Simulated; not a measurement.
`[F][GaH][ZnH]` + `BN(C)C=C` → `C=[CH][GaH][F]` + `B[N](C)[ZnH]`  (redistribution)

Computed with an electronic-structure code on PBE0-D4/def2-TZVP structures; ΔE is electronic, products minus reactants. CCSD(T)/CBS adds triple-zeta CCSD(T) − MP2 to the extrapolated MP2 energy (def2 sets, frozen cores). Functionals use def2-TZVPP. B3LYP here is the variant with VWN-RPA as its local correlation; programs differ in this. For Ga outer-core shells are correlated without core-valence functions, which leaves a few kJ/mol of doubt a bond. Scalar relativity is left out up to krypton. Each species was taken in one conformer, which may not be the lowest.

```
             level  ΔE (kJ/mol)  difference from CCSD(T)/CBS
            PBE-D4         14.5                         19.8
         r2SCAN-D4          3.2                          8.5
           PBE0-D4         13.9                         19.2
          B3LYP-D4         11.0                         16.3
           ωB97X-V          2.5                          7.8
           ωB97M-V          4.8                         10.1
            B2PLYP         -0.8                          4.5
               PBE         14.3                         19.6
            r2SCAN          2.9                          8.2
              PBE0         13.8                         19.1
             B3LYP         11.3                         16.6
     HF/def2-TZVPP          8.0                         13.3
    MP2/def2-TZVPP        -18.4                        -13.1
SCS-MP2/def2-TZVPP        -15.7                        -10.4
   CCSD/def2-TZVPP         -9.2                         -3.9
CCSD(T)/def2-TZVPP        -11.3                         -6.0
     HF/def2-QZVPP          6.9                         12.2
    MP2/def2-QZVPP        -15.3                        -10.0
SCS-MP2/def2-QZVPP        -13.1                         -7.8
      HF/CBS(def2)          6.8                         12.1
     MP2/CBS(def2)        -12.3                         -7.0
    CCSD/CBS(def2)         -3.2                          2.1
       CCSD(T)/CBS         -5.3                            0
```

Largest T1 diagnostic among the species: 0.016.

In def2-TZVPP, CCSD(T) changes the Hartree–Fock value by −19.4 kJ/mol (the triples alone add −2.1 kJ/mol) and MP2 by −26.4 kJ/mol.

Wall-clock times of runs on species here (5 to 13 atoms): PBE-D4/def2-TZVPP single point (4 runs), 1.4 to 2.2 s each on 2 to 4 threads; r2SCAN-D4/def2-TZVPP single point (4 runs), 2.9 to 4.5 s each on 2 to 4 threads; wB97X-V/def2-TZVPP single point (4 runs), 4.4 to 7.5 s each on 2 to 4 threads; wB97M-V/def2-TZVPP single point (4 runs), 6.5 to 11 s each on 2 to 4 threads; MP2/def2-QZVPP single point (2 runs), 11 to 23 s each on 4 threads; CCSD(T)/def2-TZVPP single point (2 runs), 53 s to 1.7 min each on 4 threads. They ran on various AMD EPYC, Arm Neoverse and Intel Xeon processors (where recorded). Some hosts were shared, so the times are rough. The program was a development build.
